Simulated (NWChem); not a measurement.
```json
[
 {"": "A", "SMILES": "COB([SiH3])Cl", "formula": "CH6BClOSi", "geometry optimised at": "PBE-D3(BJ)/def2-SVP"},
 {"": "B", "SMILES": "C[S][Mg][F]", "formula": "CH3FMgS", "geometry optimised at": "PBE0/def2-SVP"},
 {"": "C", "SMILES": "F[Si](Cl)(Cl)[SeH]", "formula": "SiHSeCl2F", "geometry optimised at": "B3LYP/6-31G* (spherical d)"},
 {"": "D", "SMILES": "[NH]=[V]([NH2])([F])[F]", "formula": "VN2H3F2", "geometry optimised at": "PBE-D3(BJ)/def2-SVP"}
]
```

### Question
Rank by dipole moment, lowest first, as NWChem gives it at MN15-L/def2-SVP. Flexible species stand in one conformer each, which need not be the lowest.

### Answer
C (1.34 D), B (1.66 D), A (2.59 D), D (3.01 D)
